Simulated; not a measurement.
All-electron atom: U I in [Rn] 5f3 6d1 7s2. All-electron calculation, scalar-relativistic Kohn-Sham, PBE, spin-polarised, spherical densities, finite nucleus; open shells are filled with parallel spins first (spin-orbit coupling, left out, can overturn this in heavy ions); Fermi nuclear charge, rms radius 5.8571 fm. Program: a radial shooting solver on a logarithmic mesh with Libxc functionals.

Normalised radial functions P(r) = r R(r), r in bohr:

r,6p up,6p down,5f down
0.0007524,0.0014,0.0013,0.0000
0.000883,0.0017,0.0017,0.0000
0.001036,0.0023,0.0022,0.0000
0.001216,0.0029,0.0029,0.0000
0.001427,0.0038,0.0037,0.0000
0.001688,0.0049,0.0049,0.0000
0.001981,0.0063,0.0063,0.0000
0.002325,0.0081,0.0081,0.0000
0.002728,0.0105,0.0104,0.0000
0.003201,0.0134,0.0133,0.0000
0.003757,0.0172,0.0170,0.0000
0.004409,0.0219,0.0217,0.0000
0.005173,0.0278,0.0276,0.0000
0.006071,0.0352,0.0348,0.0000
0.007124,0.0441,0.0437,0.0000
0.008361,0.0550,0.0544,0.0001
0.009811,0.0678,0.0671,0.0001
0.01161,0.0833,0.0825,0.0002
0.01362,0.0998,0.0988,0.0003
0.01598,0.1173,0.1162,0.0006
0.01876,0.1346,0.1332,0.0011
0.02201,0.1496,0.1482,0.0018
0.02583,0.1598,0.1583,0.0032
0.03031,0.1616,0.1600,0.0054
0.03557,0.1511,0.1496,0.0090
0.04174,0.1243,0.1231,0.0148
0.04899,0.0790,0.0782,0.0240
0.05749,0.0156,0.0154,0.0379
0.06746,-0.0606,-0.0600,0.0586
0.07917,-0.1381,-0.1367,0.0879
0.09365,-0.2016,-0.1996,0.1298
0.1099,-0.2234,-0.2212,0.1811
0.129,-0.1896,-0.1877,0.2419
0.1513,-0.0948,-0.0938,0.3071
0.1776,0.0459,0.0455,0.3675
0.2084,0.1945,0.1926,0.4100
0.2446,0.2970,0.2941,0.4187
0.287,0.3031,0.3000,0.3789
0.3368,0.1896,0.1875,0.2810
0.3953,-0.0203,-0.0205,0.1253
0.4638,-0.2582,-0.2560,-0.0763
0.5443,-0.4313,-0.4270,-0.3010
0.6388,-0.4594,-0.4541,-0.5187
0.7556,-0.2985,-0.2937,-0.7056
0.8867,0.0001,0.0025,-0.8194
1.041,0.3522,0.3511,-0.8616
1.221,0.6580,0.6536,-0.8384
1.433,0.8426,0.8371,-0.7655
1.682,0.8776,0.8738,-0.6606
1.973,0.7830,0.7825,-0.5412
2.316,0.6108,0.6137,-0.4230
2.718,0.4198,0.4257,-0.3175
3.189,0.2547,0.2617,-0.2304
3.743,0.1356,0.1420,-0.1621
4.392,0.0625,0.0671,-0.1103
5.195,0.0232,0.0257,-0.0701
6.097,0.0074,0.0085,-0.0432
7.155,0.0019,0.0023,-0.0251
8.396,0.0004,0.0005,-0.0137
9.853,0.0001,0.0001,-0.0068
11.56,0.0000,0.0000,-0.0030
13.57,0.0000,0.0000,-0.0012

6p up: eigenvalue -23.849 eV, 4 radial nodes at r = 0.0595, 0.169, 0.390, 0.887 bohr, <r> = 1.82 bohr, 90 % of the charge inside 2.62 bohr. 6p down: eigenvalue -22.227 eV, 4 radial nodes at r = 0.0595, 0.169, 0.390, 0.886 bohr, <r> = 1.83 bohr, 90 % of the charge inside 2.64 bohr. 5f down (empty): eigenvalue -2.254 eV, 1 radial node at r = 0.438 bohr, <r> = 1.53 bohr, 90 % of the charge inside 2.53 bohr.

Cost: the run behind this needed 0.41 s (wall time) on one thread (processor not recorded).
